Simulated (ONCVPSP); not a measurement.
## Building the ONCV potential for Pa (PW91, scalar-relativistic).

ONCVPSP 4.0.1 input, shortened (lines: element, Z, core and valence counts, functional; n l f; lmax; l rc ep ncon nbas qcut; lloc lpopt rc5 dvloc0; l nproj debl; icmod fcfact rcfact), PW91, scalar-relativistic:

```
  Pa 91.00   13    5  -109134      upf
    1    0    2.00
    2    0    2.00
    2    1    6.00
    3    0    2.00
    3    1    6.00
    3    2   10.00
    4    0    2.00
    4    1    6.00
    4    2   10.00
    4    3   14.00
    5    0    2.00
    5    1    6.00
    5    2   10.00
    5    3    2.00
    6    0    2.00
    6    1    6.00
    6    2    1.00
    7    0    2.00
    3
    0    2.75    0.00    4    8    3.60
    1    1.95    0.00    4    9    4.20
    2    3.85    0.00    4    8    4.90
    3    1.60    0.00    3    8   11.30
    4    3    1.25    6.00
    0    2    1.10
    1    2    2.00
    2    2    1.50
    3    3    1.00
    1    0.75    0.00
```

All-electron outer shells of the reference configuration (PW91, scalar-relativistic, ld1.x):

| shell | level (eV) | outermost node (bohr) | outermost maximum (bohr) |
| --- | --- | --- | --- |
| 5d | -93.14 | 0.43 | 0.82 |
| 6s | -45.73 | 0.80 | 1.39 |
| 6p | -22.44 | 0.91 | 1.65 |
| 7s | -4.20 | 1.79 | 3.54 |
| 6d | -2.41 | 1.10 | 2.46 |
| 5f | -2.39 | 0.45 | 1.11 |

Results:

| Item | Value |
| --- | --- |
| Cutoffs needed | 43 Ha and 68 Ha (the cutoffs (Ha) at which the residual kinetic energy of the hardest occupied pseudo-wave falls to 1 and 0.1 mHa per electron) |
| Ghost test | no bound ghost flagged; GHOST(+) flagged for s at 18.2 eV, p at 133.9 eV |
| Configuration tests | 1 of 4 tests not solved or not reliable |
| rms error of d²Exc/dni dnj | 6.41 mHa without and 1.55 mHa with the model core |

Generation and tests took about 8 s on one core of a shared server CPU.
